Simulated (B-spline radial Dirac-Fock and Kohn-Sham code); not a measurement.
**The N7-O45O45 Auger spectrum of Po²⁺**

System: polonium as Po²⁺, configuration [Xe] 4f14 5d10 6s2 6p2.

Method: Dirac-Fock ΔSCF + Breit + QED. Computed with a radial atomic solver. The two-hole levels come from diagonalising the Coulomb interaction among the jj configurations; intensities are independent-particle Coulomb rates. Kinetic energies are from the vacuum level. The model has no electron correlation. Open outer shells are spectators and are not coupled to the holes.

```csv
kinetic energy (eV),J,leading jj holes (weight),leading LS term (weight),intensity (%)
63.28,0,O4O4 (0.88),¹S0 (0.74),7.0
67.79,2,O4O4 (0.92),¹D2 (0.46),2.2
69.63,4,O4O5 (0.96),¹G4 (0.94),20.5
70.09,1,O4O5 (1.00),³P1 (1.00),8.4
70.90,2,O4O5 (0.90),³P2 (0.52),10.1
71.46,0,O5O5 (0.88),³P0 (0.74),9.5
72.32,3,O4O5 (1.00),³F3 (1.00),6.3
74.06,2,O5O5 (0.97),¹D2 (0.50),21.7
75.57,4,O5O5 (0.96),³F4 (0.94),14.4
```

The strongest line, by its leading LS label ¹D2, lies at 74.06 eV. The mean weight of the leading component is 0.94 in jj and 0.76 in LS coupling, so jj labels describe these levels better.
